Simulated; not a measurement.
`[CH3][AlH][SiH2]F` + `N[SiH2][SiH3]` → `F[SiH2]N[SiH2][SiH3]` + `[CH3][AlH2]`  (cleavage of the Si–Al bond)

Calculated with an electronic-structure code (gas phase, PBE0-D4/def2-TZVP geometries, no zero-point term in ΔE). CCSD(T)/CBS adds triple-zeta CCSD(T) − MP2 to the extrapolated MP2 energy (def2 sets, frozen cores). This one scheme is used for every species. Functionals use def2-TZVPP. Each species was taken in one conformer, which may not be the lowest.

`[CH3][AlH][SiH2]F`:

Z-matrix (Å, degrees):
```
C
Al 1 1.950
H 1 1.095 2 110.6
H 1 1.096 2 110.3 3 -117.0
H 1 1.092 2 113.2 3 121.7
Si 2 2.472 1 120.6 3 56.0
H 2 1.593 1 122.0 3 -124.1
F 6 1.616 2 110.8 1 -0.3
H 6 1.494 2 113.1 1 -120.1
H 6 1.493 2 113.1 1 119.4
```

`N[SiH2][SiH3]`:

Cartesian coordinates in Å:
```
N 1.206 -0.116 1.317
Si -0.226 0.564 0.637
Si -0.544 -0.344 -1.497
H 1.329 -1.116 1.320
H 1.606 0.294 2.147
H -0.026 2.036 0.558
H -1.481 0.349 1.425
H -0.557 -1.833 -1.422
H 0.541 0.064 -2.429
H -1.849 0.102 -2.057
```

`F[SiH2]N[SiH2][SiH3]`:

Z-matrix (Å, degrees):
```
Si
N 1 1.706
F 1 1.602 2 112.5
H 1 1.478 2 108.9 3 -117.7
H 1 1.480 2 109.2 3 117.5
Si 2 1.740 1 127.7 3 84.7
H 2 1.011 1 115.7 3 -86.3
Si 6 2.344 2 111.8 1 -113.6
H 6 1.491 2 110.7 1 124.5
H 6 1.487 2 106.1 1 6.9
H 8 1.489 6 110.7 2 -175.4
H 8 1.487 6 110.6 2 63.6
H 8 1.490 6 109.6 2 -55.9
```

`[CH3][AlH2]`:

Z-matrix (Å, degrees):
```
C
Al 1 1.950
H 1 1.093 2 112.5
H 1 1.093 2 112.6 3 123.1
H 1 1.097 2 109.5 3 -118.4
H 2 1.590 1 120.6 3 29.8
H 2 1.590 1 120.6 3 -151.5
```

```
             level  ΔE (kJ/mol)
           ωB97X-V        -86.7
     HF/def2-TZVPP        -98.5
    MP2/def2-TZVPP        -99.7
CCSD(T)/def2-TZVPP        -90.7
```

(1) What does CCSD(T)/CBS give? (An estimate is asked.)

Largest T1 diagnostic among the species: 0.012.

## Answers

(1) The calculation gave: -89.8 kJ/mol. The listed levels differ from it by 3.1, -8.7, -9.9, -0.9 kJ/mol.

From PBE to PBE0 (25 % exact exchange), in def2-TZVPP and without D4, ΔE moves by −7.2 kJ/mol. The D4 term adds −5.8 kJ/mol with B3LYP and −3.2 kJ/mol with PBE0; it sums over pairs of atoms, weighted by their polarisabilities, and B3LYP, whose exchange is more repulsive, gets the larger term.

B3LYP here is the variant with VWN-RPA as its local correlation; programs differ in this.

CCSD(T)/CBS has its own doubt, a few kJ/mol and more with outer-core shells, so smaller differences from it don't rank the levels.

Wall times of runs on species here (7 to 13 atoms): PBE0-D4/def2-TZVPP single point (4 runs), 1.2 to 7.5 s each on 2 to 4 threads; wB97X-V/def2-TZVPP single point (4 runs), 3.4 to 15 s each on 2 to 4 threads; PBE0-D4/def2-TZVP relaxation (4 runs), 4.3 to 95 s each on 2 to 4 threads; CCSD(T)/def2-TZVPP single point (4 runs), 6 s to 4.4 min each on 2 to 4 threads, plus one NVIDIA H100 GPU for one of the runs; PBE0-D4/def2-TZVP vibrational analysis (2 runs), 36 s to 2.4 min each on 2 threads. The processor was Arm Neoverse V2 (where recorded). Some hosts and some GPUs were shared with other jobs. The program was a development build.
